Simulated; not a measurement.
Calculated with an electronic-structure code (gas phase, PBE0-D4/def2-TZVP geometries, no zero-point term in ΔE). CCSD(T)/CBS adds triple-zeta CCSD(T) − MP2 to the extrapolated MP2 energy (def2 sets, frozen cores). Functionals use def2-TZVPP. B3LYP here is the variant with VWN-RPA as its local correlation; programs differ in this. For Ga outer-core shells are correlated without core-valence functions, which leaves a few kJ/mol of doubt a bond. Scalar relativity is left out up to krypton. Each species was taken in one conformer, which may not be the lowest.

`C[N](C)[Ga]([OH])[F]` → `[OH][GaH][F]` + `C=NC`  (β-hydride elimination)

CCSD(T)/CBS gives +151.5 kJ/mol.

Another level gave +147.5 kJ/mol. Which?
A. B3LYP-D4/def2-TZVPP
B. ωB97X-V/def2-TZVPP
C. PBE0-D4/def2-TZVPP
D. CCSD/def2-TZVPP

D. CCSD/def2-TZVPP 147.5, PBE0-D4 156.6, B3LYP-D4 138.7, ωB97X-V 152.3 kJ/mol.

Largest T1 diagnostic among the species: 0.015.

In def2-TZVPP, CCSD(T) changes the Hartree–Fock value by +27.6 kJ/mol (the triples alone add +0.2 kJ/mol) and MP2 changes it by +41.6 kJ/mol. From PBE to PBE0 (25 % exact exchange), in def2-TZVPP and without D4, ΔE moves by +15.3 kJ/mol. The D4 term adds +17.9 kJ/mol with B3LYP and +9.9 kJ/mol with PBE0; it sums over pairs of atoms, weighted by their polarisabilities, and B3LYP, whose exchange is more repulsive, gets the larger term.

CCSD(T)/CBS has its own doubt, a few kJ/mol and more with outer-core shells, so smaller differences from it don't rank the levels.

Wall times of runs on species here (5 to 13 atoms): PBE0-D4/def2-TZVPP single point (3 runs), 1.8 to 2.8 s each on 2 threads, plus one NVIDIA H100 GPU for one of the runs; PBE0-D4/def2-TZVP vibrational analysis (2 runs), 46 to 58 s each on 2 threads. The processor was AMD EPYC 7R13 (where recorded). Some hosts and some GPUs were shared, so the times are rough. The program was a development build.
